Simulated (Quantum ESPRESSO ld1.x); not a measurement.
The numbers below are computed, except where a source is named.
Question: The mean radii <r> (bohr) of the occupied orbitals of an atom or ion are listed with their occupations. Level of theory: scalar-relativistic Kohn-Sham, LDA (Slater exchange, VWN5 correlation), spin-polarised, spherical densities, point nucleus (ld1.x of Quantum ESPRESSO 7.5).

| orbital | occ. | <r> |
|---|---|---|
| 1s up | 1 | 0.01386 |
| 1s down | 1 | 0.01386 |
| 2s up | 1 | 0.05786 |
| 2s down | 1 | 0.05785 |
| 2p up | 3 | 0.05365 |
| 2p down | 3 | 0.05364 |
| 3s up | 1 | 0.1424 |
| 3s down | 1 | 0.1425 |
| 3p up | 3 | 0.1439 |
| 3p down | 3 | 0.1440 |
| 3d up | 1 | 0.1284 |

Name the element and its charge. Open shells, if any, are filled with parallel spins first.

Answer: Z = 91, protactinium, charge +72: Pa72+ in [Ar] 3d1. The 1s radius gives Z: for a bare nucleus <r> = (2 gamma + 1)/(2Z) with gamma = sqrt(1 - (Z/c)^2), 0.01371 bohr for Z = 91, and screening makes it slightly larger (0.01386 here). The occupations add up to 19, and the charge is Z minus that.

The calculation behind this took 0.68 s (wall time) on one thread (processor not recorded).
